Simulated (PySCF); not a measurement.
Isomers of C7H10. Method used: PBE0-D3(BJ)/def2-SVP geometry optimisation, gas phase (PySCF). One conformer each; no zero-point energy, no entropy. No frequencies were run at this level. Point groups hold within 0.08 Å.

Task: Rank from lowest to highest electronic energy at this level (kJ/mol).
A. `[CH2:1]=[CH:2][C:3](=[CH2:4])/[CH:5]=[CH:6]\[CH3:7]` with C1–C2–C3–C4 174°, C2–C3–C5–C6 -64°
B. `[CH2:1]=[CH:2]/[CH:3]=[CH:4]\[CH2:5][CH:6]=[CH2:7]` with C1–C2–C3–C4 180°, C3–C4–C5–C6 -114°, C4–C5–C6–C7 -116°
C. `[CH2:1]=[C:2]1[CH:3]=[C:4]1[CH2:5][CH2:6][CH3:7]` with C3–C4–C5–C6 0°, C4–C5–C6–C7 180°

Result: A (0.0), B (11.2), C (104.2).

As drawn, the highest has a three-membered ring, which the lowest lacks.

```json
{"SMILES": "C=CC(=C)/C=C\\C", "E (Eh)": "-272.17956", "E rel (kJ/mol)": "0.0", "dipole (D)": "0.44", "point group": "C1", "A, B, C (MHz)": "3227, 2317, 1635"}
{"SMILES": "C=C/C=C\\CC=C", "E (Eh)": "-272.17530", "E rel (kJ/mol)": "11.2", "dipole (D)": "0.15", "point group": "C1", "A, B, C (MHz)": "9255, 1029, 981.6"}
{"SMILES": "C=C1C=C1CCC", "E (Eh)": "-272.13986", "E rel (kJ/mol)": "104.2", "dipole (D)": "2.74", "point group": "Cs", "A, B, C (MHz)": "9638, 1125, 1026"}
```

Task: How do the relative energies change in single points at PBE0/pcSseg-1 (no added dispersion term) on the same geometries?

Result: 
```tsv
SMILES	PBE0-D3(BJ)/def2-SVP (kJ/mol)	PBE0/pcSseg-1 (kJ/mol)	shift
C=CC(=C)/C=C\C	0.0	0.0	0.0
C=C/C=C\CC=C	11.2	7.5	-3.7
C=C1C=C1CCC	104.2	109.2	+5.0
```

Each column counts from its own lowest isomer. The order is unchanged; the largest shift is 5.0 kJ/mol.

Wall-clock times with 17 atoms in the input: PBE0/pcSseg-1 NMR shielding (3 runs), 19 to 26 s each; PBE0-D3(BJ)/def2-SVP geometry optimisation (3 runs), 39 to 83 s each. They ran on one thread (processor not recorded). Each time covers all that its run computed.
